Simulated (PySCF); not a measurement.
Intended: C2H2Cl2, charge -1, doublet, at a GFN2-xTB geometry (a state made from the parent by changing its charge; the spin is typed, not shown lowest) (in this run its highest filled SCF level lies above zero, so its values depend strongly on the basis, on diffuse functions most of all), HF/STO-3G (PySCF).

PySCF was given this input:
```python
from pyscf import gto, scf

mol = gto.M(
    atom='''
Cl    2.51738228    0.38335657    0.05084460
C     0.47315666   -0.40519263   -0.04298517
C    -0.47155802    0.40285357   -0.07244341
Cl   -2.51803969   -0.38239467   -0.00337676
H     0.66593518   -1.44781262   -0.01866378
H    -0.66435104    1.44549478   -0.09571796
''',
    basis='sto-3g',
    charge=-1,
    verbose=4,
)

mf = scf.UHF(mol)
mf.kernel()
```

What the program printed (banner, timings and long lists left out):

```
Traceback (most recent call last):
  File "input.py", line 3, in <module>
  File "site-packages/pyscf/gto/mole.py", line 119, in M
  File "site-packages/pyscf/gto/mole.py", line 2604, in build
  File "site-packages/pyscf/gto/mole.py", line 2392, in nelec
RuntimeError: Electron number 49 and spin 0 are not consistent
Note mol.spin = 2S = Nalpha - Nbeta, not 2S+1
```

Question: Why isn't this the intended calculation, and what should change?

Answer: spin was left out for an open shell. The program stops before any SCF cycle: `RuntimeError: Electron number 49 and spin 0 are not consistent`. Mend: spin=1.
```diff
     charge=-1,
+    spin=1,
 )
```
The mended run converges to -984.91897 Eh.
